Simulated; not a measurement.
GeH8SiSn: structure from calculated spectroscopic constants

These gas-phase data were calculated for one isomer of GeH8SiSn at PBE-D3(BJ)/def2-SVP (harmonic, unscaled wavenumbers; equilibrium rotational constants with average atomic masses):

* rotational constants: 3.897, 1.021, 0.8362 GHz
* all wavenumbers above 1500 cm⁻¹: 2169, 2168, 2148, 2083, 2081, 2062, 1842, 1829

Candidates:

(1) `[GeH3][SiH2][SnH3]`, a singlet
(2) `[SiH3][GeH2][SnH3]`, a singlet
(3) `[SiH3][SnH2][GeH3]`, a singlet

Q: Assign the data to one candidate and say why.

A: Candidate (3). 2 modes lie between 1650 and 2000 cm⁻¹, one for each Sn–H bond, while (1) has 3, (2) has 3.

The same quantities for all candidates:

```tsv
	rotational constants (GHz)	wavenumbers above 1500 cm⁻¹	E above the lowest, PBE-D3(BJ)/def2-SVP (kcal/mol)
(1)	6.897, 0.6146, 0.5773	2154, 2138, 2085, 2082, 2067, 1859, 1857, 1840	5.5
(2)	4.973, 0.8948, 0.7822	2170, 2168, 2151, 2064, 2050, 1858, 1856, 1838	2.3
(3)	3.897, 1.021, 0.8362	2169, 2168, 2148, 2083, 2081, 2062, 1842, 1829	0.0
```

Harmonic stretches to hydrogen usually lie a few per cent above observed fundamentals. Atoms past krypton carry core potentials. Programs: an electronic-structure code.

Run times: 6 timed runs behind this (inputs of 11 atoms) took 5.4 to 48 s of wall time each (median 28 s), on 2 threads of Intel Xeon 6975P-C (Granite Rapids). Launch command: `dft run input.yaml --threads 2 --pin off --max-ram 4350MiB --events-out events.jsonl --progress --plain --runs-dir runs`. The hosts were shared, so the times are rough. The program was a development build.
